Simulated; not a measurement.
## Ligand exchange: C3H8BCl + C4H10O → C3H9BO + C4H9Cl

Species: C3H8BCl `CC(C)BCl`, singlet; C4H10O (2-methyl-1-propanol) `CC(C)CO`, singlet; C3H9BO `CC(C)BO`, singlet; C4H9Cl (1-chloro-2-methylpropane) `CC(C)CCl`, singlet. The partners trade Cl for OH: B–Cl and C–OH bonds give way to B–OH and C–Cl.

Shapes, held fixed at every level: PBE0-D4/def2-TZVP. Flexible molecules stand in one conformer, not always the lowest. Programs: an electronic-structure code. Electronic energies: no zero-point or thermal term.

```json
{"level": "PBE-D4/def2-TZVPP", "kind": "GGA", "ΔE (kJ/mol)": "-65.6", "less CCSD(T)/CBS estimate": "+3.2"}
{"level": "wB97M-V/def2-TZVPP", "kind": "range-separated hybrid", "ΔE (kJ/mol)": "-67.3", "less CCSD(T)/CBS estimate": "+1.5"}
{"level": "wB97X-V/def2-TZVPP", "kind": "range-separated hybrid", "ΔE (kJ/mol)": "-64.9", "less CCSD(T)/CBS estimate": "+3.9"}
{"level": "B2PLYP/def2-TZVPP", "kind": "double hybrid", "ΔE (kJ/mol)": "-69.5", "less CCSD(T)/CBS estimate": "-0.7"}
{"level": "MP2/def2-TZVPP", "kind": "perturbation theory", "ΔE (kJ/mol)": "-69.5", "less CCSD(T)/CBS estimate": "-0.7"}
{"level": "CCSD/def2-TZVPP", "kind": "coupled cluster or CI", "ΔE (kJ/mol)": "-66.5", "less CCSD(T)/CBS estimate": "+2.3"}
{"level": "CCSD(T)/CBS estimate", "kind": "coupled cluster or CI", "ΔE (kJ/mol)": "-68.8", "less CCSD(T)/CBS estimate": "0.0"}
```

The highest level, CCSD(T)/CBS estimate, gives ΔE = -68.8 kJ/mol; the levels span -69.5 to -64.9. The column of differences is taken from that level and isn't an error. No measured value is set beside it here. The CBS estimate extrapolates MP2 from def2-TZVPP and def2-QZVPP and adds CCSD(T) − MP2 in the triple-zeta set, cores frozen.

Time and hardware: 18 of the runs behind this (inputs of 13 to 15 atoms) took 2.5 s to 6.7 min of wall time each (median 8.8 s), on 4 threads of various Arm Neoverse and Intel Xeon processors. Of these: PBE-D4/def2-TZVPP single point (3 runs), 2.5 to 3 s each; CCSD(T)/def2-TZVPP single point (3 runs), 3.3 to 6.7 min each. Launch command: `dft run in.yaml --threads 4 --pin off --events-out ev --progress --plain --max-ram 10444MiB`. This isn't a like-for-like benchmark. The hosts were shared, and the program was a development build.
